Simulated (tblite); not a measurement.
C6H16NOP.
Cartesian coordinates in Å at the GFN2-xTB level; atoms count from 1:
```
atom  x, y, z in Å
C1     1.6300    1.5227    0.1618
C2     1.5417    0.0127    0.3130
C3     1.9385   -0.7136   -0.9647
P4    -0.1130   -0.6843    0.8308
C5    -0.6423    0.2815    2.3023
O6     0.0017   -2.1156    1.1184
N7    -1.3030   -0.3860   -0.3150
C8    -1.6508    0.9317   -0.7823
C9    -1.7168   -1.4582   -1.1891
H10    2.6649    1.8118   -0.0200
H11    1.2921    2.0313    1.0617
H12    1.0342    1.8648   -0.6808
H13    2.2063   -0.3088    1.1239
H14    1.8344   -1.7876   -0.8213
H15    1.2939   -0.4118   -1.7895
H16    2.9701   -0.4938   -1.2356
H17   -0.8206    1.3338    2.1137
H18    0.1307    0.1690    3.0598
H19   -1.5554   -0.1890    2.6613
H20   -1.2280    1.1392   -1.7732
H21   -2.7397    1.0169   -0.8579
H22   -1.2928    1.6824   -0.0835
H23   -1.3200   -1.3392   -2.2040
H24   -2.8086   -1.4888   -1.2484
H25   -1.3586   -2.3969   -0.7722
```

Calculated harmonic vibrations of the isolated species, GFN2-xTB (tblite), most abundant isotopes, no scaling. The method is semi-empirical: single wavenumbers can be off by several per cent or more. One conformer, not necessarily the lowest.

Harmonic wavenumbers (cm⁻¹): 37.8, 71.0, 120.5, 137.6, 154.5, 184.1, 206.1, 212.9, 226.0, 241.4, 255.3, 272.5, 281.0, 314.3, 347.2, 382.3, 423.2, 435.9, 587.6, 690.6, 748.2, 827.0, 831.6, 930.9, 938.1, 984.2, 1003.2, 1029.7, 1049.5, 1101.4, 1128.0, 1142.9, 1175.4, 1224.0, 1235.2, 1269.0, 1281.5, 1292.2, 1309.5, 1401.3, 1409.1, 1413.0, 1417.7, 1429.4, 1439.6, 1467.4, 1475.0, 1489.4, 1491.6, 1500.2, 1504.1, 1507.8, 1513.1, 2894.7, 2904.3, 2907.3, 2944.4, 2952.8, 3007.9, 3009.6, 3012.9, 3015.1, 3016.1, 3029.6, 3033.6, 3037.4, 3042.1, 3043.7, 3052.5.

A = 1516, B = 1176, C = 1131 MHz; mass 149.097 u (most abundant isotopes); point group C1, symmetry number 1.

Problem. Zero-point energy?

Solution. Half the sum of the wavenumbers: 47223 cm⁻¹ = 135.02 kcal/mol.

Problem. Entropy at 400 K, 1 bar (ideal gas, RRHO, classical rotation)?

Solution. Translation 42.39, rotation 30.33, vibration 54.48: S = 127.2 cal/(mol K).

Problem. And Cp and H(400 K) − H(0)?

Solution. Cp = 60.60 cal/(mol K), of which vibrations give 52.66 (their classical limit is 69 R = 137.1); H(400 K) − H(0) = 14.46 kcal/mol without the zero-point energy, 11.28 from vibrations.

Problem. Blend soft modes into free rotors: weight 1/[1 + (100 cm⁻¹/ν̃)⁴] for the oscillator and the rest for a rotor with moment μB/(μ + B), μ = h/(8π²ν), B = 10⁻⁴⁴ kg m². What vibrational entropy results?

Solution. 51.25 cal/(mol K) in place of 54.48, which changes −T·S at 400 K by +1.29 kcal/mol.

Problem. Which modes carry the vibrational entropy at 400 K?

Solution. 37.8 cm⁻¹: 5.95; 71.0 cm⁻¹: 4.71; 120.5 cm⁻¹: 3.66; 137.6 cm⁻¹: 3.41; 154.5 cm⁻¹: 3.18; 184.1 cm⁻¹: 2.84 cal/(mol K); the other 63 give 30.73 together.

Problem. How do the functions run with temperature in this model?

Solution. 
```tsv
T (K)	S (cal/(mol K))	Cp (cal/(mol K))	H − H(0) (kcal/mol)	G − H(0) (kcal/mol)	ln q(vib)
100	72.7	24.2	1.48	-5.79	2.11
200	94.1	37.8	4.63	-14.18	5.84
300	111.5	49.1	8.98	-24.48	9.61
500	141.9	71.2	21.06	-49.88	16.71
800	180.9	94.8	46.23	-98.48	26.58
1000	203.3	105.6	66.32	-136.94	32.65
```

q(vib) and H(0) count from the zero-point level.

Hindered rotation and anharmonicity are outside this model. Other conformers, if any are populated, would add a mixing term that is left out. The structure is chiral; the term R ln 2 for an equal mix with its mirror image is left out.
